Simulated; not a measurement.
Reactions of FH₇N₂Si₂, SMILES `N[Si](N)(F)[SiH3]`.

Gas-phase electronic energies from the program, PBE0-D4/def2-TZVP geometries. CBS: MP2 limit from def2 TZ/QZ plus the TZ coupled-cluster correction, frozen cores. This one scheme is used for every species, atoms too. For atomizations the MP2-based limit and the directly extrapolated one differ by several kJ/mol either way, and by 10 to 25 for some Ge, Se and Sn compounds, so smaller differences from it don't rank the levels. DFT in def2-TZVPP. Open shells (•) are unrestricted, without spin–orbit coupling. Spin–orbit coupling would lower the free atoms: a little for F, Si. Elements past krypton have def2 core potentials. For In outer-core shells are correlated without core-valence functions, so the limit isn't a true one: a few kJ/mol of doubt a bond, and 10 to 20 or more in all where bonds break to atoms. One conformer a species, not always the lowest.

```
                                                                            reaction  CCSD(T)/CBS(def2) (kcal/mol)
`N[Si](N)(F)[SiH3]` + `[CH3][In]([OH])[F]` → `[CH3][In]([F])[SiH3]` + `N[Si](N)(O)F`                             ?
                                  `N[Si](N)(F)[SiH3]` + H₂ → `N[SiH](N)[SiH3]` + H–F                          34.3
                               `N[Si](N)(F)[SiH3]` + `C=N` → `C=N[Si](N)(N)F` + SiH₄                         -15.4
                                          `N[Si](N)(F)[SiH3]` → `N[Si]N` + `F[SiH3]`                             ?
                     `N[Si](N)(F)[SiH3]` + `[AlH3]` → `N[Si](N)([AlH2])[SiH3]` + H–F                          41.1
                                      `N[Si](N)(F)[SiH3]` → F• + 7 H• + 2 N• + 2 Si•                             ?
                                       `N[Si](N)(F)[SiH3]` → `N[SiH](N)F` + `[SiH2]`                          53.7
                                      `N[Si](N)(F)[SiH3]` + H₂ → `N[SiH](N)F` + SiH₄                          -7.5
                                      `N[Si](N)(F)[SiH3]` → `N[Si](N)F`• + `[SiH3]`•                          82.4
                               `N[Si](N)(F)[SiH3]` + H–F → `N[Si](F)(F)[SiH3]` + NH₃                         -19.6
```

**Question.** Fill in the missing values. (Best estimate.)

**Answer.** Computed: `N[Si](N)(F)[SiH3]` + `[CH3][In]([OH])[F]` → `[CH3][In]([F])[SiH3]` + `N[Si](N)(O)F`: -32.1 kcal/mol; `N[Si](N)(F)[SiH3]` → `N[Si]N` + `F[SiH3]`: +35.6 kcal/mol; `N[Si](N)(F)[SiH3]` → F• + 7 H• + 2 N• + 2 Si•: +994.3 kcal/mol.

Largest T1 diagnostic: 0.016, for `[CH3][In]([OH])[F]`.

Wall times of runs on species here (2 to 14 atoms): PBE0-D4/def2-TZVPP single point (20 runs), 0.05 to 6.5 s each; PBE0-D4/def2-TZVP relaxation (20 runs), 0.15 s to 2.1 min each; PBE0-D4/def2-TZVP vibrational analysis (18 runs), 0.15 s to 2.5 min each; CCSD(T)/def2-TZVPP single point (20 runs), 0.1 s to 19 min each. They ran on 2 to 4 threads of various AMD EPYC, Arm Neoverse and Intel Xeon processors (where recorded). Some hosts were shared with other jobs. The program was a development build.
